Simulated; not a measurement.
Reactions of `[Cl][Al]([Br])[Br]`.

Computed with an electronic-structure code on PBE0-D4/def2-TZVP structures; ΔE is electronic, products minus reactants. CCSD(T)/CBS is the MP2 limit (def2-TZVPP, def2-QZVPP) plus CCSD(T) − MP2 in def2-TZVPP, frozen cores. This one scheme is used for every species, atoms too. DFT in def2-TZVPP. B3LYP here is the variant with VWN-RPA as its local correlation; programs differ in this. No spin–orbit coupling; open shells (•) take unrestricted orbitals. Spin–orbit coupling would lower the free atoms: clearly for Br. For Br, K outer-core shells are correlated without core-valence functions, so the limit isn't a true one: a few kJ/mol of doubt a bond, and 10 to 20 or more in all where bonds break to atoms. Scalar relativity is left out up to krypton. One conformer a species, not always the lowest. Close contacts that the SMILES don't draw, and that count in the energies: Al···F 2.07 Å in `CC(F)[BH][AlH2]`.

| reaction | CCSD(T)/CBS(def2) (eV) |
| --- | --- |
| `[Cl][Al]([Br])[Br]` + H–F → `[F][Al]([Br])[Br]` + HCl | ? |
| `[Cl][Al]([Br])[Br]` → `[Cl][Al][Br]`• + Br• | 4.60 |
| `[Cl][Al]([Br])[Br]` + H₂S → `[SH][Al]([Cl])[Br]` + HBr | 0.45 |
| `[Cl][Al]([Br])[Br]` + `BN` → `[Br][AlH][Br]` + `NBCl` | 0.69 |
| `[Cl][Al]([Br])[Br]` + H₂O → `[OH][Al]([Cl])[Br]` + HBr | 0.25 |
| `[Cl][Al]([Br])[Br]` + `[BH2][AlH2]` → `[AlH2][BH][Al]([Cl])[Br]` + HBr | ? |
| `[Cl][Al]([Br])[Br]` + H₂ → `[Br][AlH][Br]` + HCl | 1.41 |
| `[Cl][Al]([Br])[Br]` + `CC(F)[BH][AlH2]` → `[AlH2][BH][Al]([Cl])[Br]` + `CC(F)Br` | 2.27 |
| `[Cl][Al]([Br])[Br]` + `[OH][K]` → `[OH][Al]([Br])[Br]` + `[Cl][K]` | -1.32 |
| `[Cl][Al]([Br])[Br]` + `F[SiH2][SiH3]` → `[F][Al]([Cl])[Br]` + `[SiH3][SiH2]Br` | ? |

(1) Fill in the missing values. (Estimate.)

Largest T1 diagnostic: 0.012, for `BN`.

Results:

(1) The calculation gave: `[Cl][Al]([Br])[Br]` + H–F → `[F][Al]([Br])[Br]` + HCl: -0.19 eV; `[Cl][Al]([Br])[Br]` + `[BH2][AlH2]` → `[AlH2][BH][Al]([Cl])[Br]` + HBr: +1.55 eV; `[Cl][Al]([Br])[Br]` + `F[SiH2][SiH3]` → `[F][Al]([Cl])[Br]` + `[SiH3][SiH2]Br`: +0.07 eV.

Wall times of runs on species here (2 to 12 atoms): PBE0-D4/def2-TZVPP single point (24 runs), 0.05 to 8.6 s each on 2 to 4 threads; PBE0-D4/def2-TZVP relaxation (24 runs), 0.15 s to 2 min each on 2 to 4 threads; CCSD(T)/def2-TZVPP single point (24 runs), 0.1 s to 2.4 min each on 2 to 4 threads, plus one NVIDIA H100 GPU for one of the runs; PBE0-D4/def2-TZVP vibrational analysis (24 runs), 0.15 s to 5 min each on 2 to 4 threads. They ran on various AMD EPYC, Arm Neoverse and Intel Xeon processors (where recorded). Some hosts and some GPUs were shared, and the program was a development build.
